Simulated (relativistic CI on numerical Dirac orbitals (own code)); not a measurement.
Np⁶⁺: 5d photoemission

Computed with this model: Dirac-Coulomb-Breit CI, KLI orbitals optimised for each configuration, a model potential for QED, multiplet model of photoemission in the sudden approximation, unscaled Slater integrals; configurations [Rn] 5f → [Xe] 4f14 5d9 5f 6s2 6p6; 80 K; Lorentzian 0.8 eV and Gaussian 0.6 eV FWHM. Energies are those of the free ion, without screening or charge transfer. The energies are binding energies and can lie tens of eV above those of solids. S is read from ⟨S²⟩ = S(S + 1).

free ion: ground-state S = 0.50, centroid 190.50 eV. Peaks (eV, height): 183.4 (23), 185.6 (90), 187.0 (100), 189.4 (15), 190.8 (15), 194.4 (68), 195.6 (33), 197.1 (32), 197.8 (31), 216.5 (11).

Strongest unbroadened transitions for free ion:

```tsv
Energy (eV)	Relative strength
182.39	9.2
183.38	23.8
185.17	24.3
185.60	100.0
186.83	53.0
186.88	21.5
187.28	77.9
188.15	5.1
189.48	11.6
190.79	15.7
194.36	80.6
194.52	15.4
195.69	30.6
196.27	0.9
197.02	31.2
197.84	1.8
197.95	32.8
216.51	15.6
```
